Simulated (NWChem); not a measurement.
Species: CH₆AlAsO; SMILES C[O][AlH][AsH2]

```xyz
10

Al    -0.7144    -0.6904     0.0071
As    -0.1505     1.6826    -0.1267
H      0.9228     1.5281     0.9585
H     -1.2389     2.0231     0.9030
H     -2.1999    -1.2642    -0.0109
O      0.5892    -1.7959     0.0115
C      0.6369    -3.2063     0.0079
H      1.1805    -3.5576    -0.8786
H      1.1725    -3.5634     0.8970
H     -0.3628    -3.6654     0.0018
```
Atoms are numbered in this order, from 1.

All runs: NWChem. Pople sets run with spherical d functions. STO-3G and 3-21G are far too small for this property and stand as cheap habits. Structure relaxed at the B3LYP/6-31G* (spherical d) level. Field at 589 nm.

| level | isotropic polarisability (bohr³) | anisotropy (bohr³) |
|---|---|---|
| B3LYP/STO-3G | 37.9 | 33.1 |
| B3LYP/6-31G* | 71.6 | 41.7 |
| B3LYP/def2-SVP | 72.8 | 37.7 |
| B3LYP/def2-SVPD | (withheld) | (withheld) |

Q: Some entries are withheld; supply them.

A: 
- B3LYP/def2-SVPD, isotropic polarisability (bohr³): 85.8
- B3LYP/def2-SVPD, anisotropy (bohr³): 39.2
